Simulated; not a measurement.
Consider the redistribution: `[BH2][SbH][CH3]` + `CC(N)[SiH2]N` → `[BH2][Sb]([CH3])[CH3]` + `NC[SiH2]N`.

Isolated molecules relaxed with PBE0-D4/def2-TZVP; ΔE leaves out vibrations. CBS: MP2 limit from def2 TZ/QZ plus the TZ coupled-cluster correction, frozen cores. DFT in def2-TZVPP. def2 core potentials past Kr. For Sb outer-core shells are correlated without core-valence functions, which leaves a few kJ/mol of doubt a bond. One conformer a species, not always the lowest.

`[BH2][SbH][CH3]`:

Cartesian coordinates in Å:
```
B 1.101 -0.328 1.459
Sb -0.310 1.070 0.520
C -1.038 -0.166 -1.097
H 0.812 -1.482 1.579
H 2.094 0.085 1.980
H 0.857 1.942 -0.364
H -0.217 -0.540 -1.706
H -1.719 0.421 -1.712
H -1.581 -1.002 -0.659
```

`CC(N)[SiH2]N`:

```xyz
15

C     1.844   -0.444   -0.317
C     0.604    0.395   -0.064
N     0.003    0.794   -1.338
Si   -0.722   -0.594    0.842
N    -2.254    0.185    0.669
H     1.602   -1.323   -0.918
H     2.605    0.131   -0.857
H     2.295   -0.781    0.620
H     0.892    1.258    0.561
H     0.682    1.272   -1.922
H    -0.762    1.438   -1.176
H    -0.436   -0.650    2.304
H    -0.704   -1.980    0.288
H    -2.853    0.268    1.473
H    -2.796    0.029   -0.165
```

`[BH2][Sb]([CH3])[CH3]`:

Cartesian coordinates in Å:
```
B -1.164 1.728 0.101
Sb 0.214 0.400 -0.965
C 1.742 0.151 0.542
C -0.800 -1.489 -0.703
H -2.345 1.627 -0.060
H -0.742 2.659 0.723
H 1.320 -0.280 1.450
H 2.522 -0.502 0.154
H 2.171 1.127 0.767
H -0.919 -1.719 0.355
H -0.220 -2.274 -1.187
H -1.780 -1.426 -1.175
```

`NC[SiH2]N`:

Z-matrix (Å, degrees):
```
C
Si 1 1.879
N 1 1.465 2 108.4
H 1 1.101 2 111.2 3 -127.1
H 1 1.095 2 106.9 3 116.8
N 2 1.717 1 106.2 3 -58.5
H 2 1.500 1 107.4 3 65.2
H 2 1.489 1 112.0 3 -177.9
H 3 1.012 1 111.3 2 174.2
H 3 1.013 1 110.5 2 -67.3
H 6 1.007 2 121.3 1 -179.0
H 6 1.010 2 115.6 1 41.2
```

Task: Is it downhill or uphill in electronic energy at CCSD(T)/CBS, and by how much? (Estimate.)

Result: The calculation gave: Downhill: ΔE = -16.9 kJ/mol.

Task: What do these levels give: PBE-D4, ωB97M-V, B2PLYP, PBE, r2SCAN, PBE0, SCS-MP2/def2-TZVPP, CCSD/def2-TZVPP, HF/def2-QZVPP, MP2/def2-QZVPP, SCS-MP2/def2-QZVPP, MP2/CBS(def2)? (An estimate is asked.)

Result: the program gave: PBE-D4 -13.9, ωB97M-V -11.5, B2PLYP -15.6, PBE -14.7, r2SCAN -13.7, PBE0 -12.6, SCS-MP2/def2-TZVPP -16.1, CCSD/def2-TZVPP -12.5, HF/def2-QZVPP -11.1, MP2/def2-QZVPP -19.4, SCS-MP2/def2-QZVPP -18.1, MP2/CBS(def2) -20.7 kJ/mol.

Largest T1 diagnostic among the species: 0.015.

Wall times of runs on species here (9 to 15 atoms): PBE-D4/def2-TZVPP single point (4 runs), 1.5 to 2.8 s each on 2 to 4 threads; PBE0-D4/def2-TZVPP single point (4 runs), 1.7 to 3.2 s each on 2 to 4 threads; wB97M-V/def2-TZVPP single point (4 runs), 6 to 13 s each on 2 to 4 threads; MP2/def2-QZVPP single point (4 runs), 12 to 31 s each on 2 to 4 threads; PBE0-D4/def2-TZVP vibrational analysis, 66 s on 2 threads; CCSD(T)/def2-TZVPP single point (4 runs), 27 s to 12 min each on 2 to 4 threads. They ran on various AMD EPYC, Arm Neoverse and Intel Xeon processors. The hosts were shared, and the program was a development build.
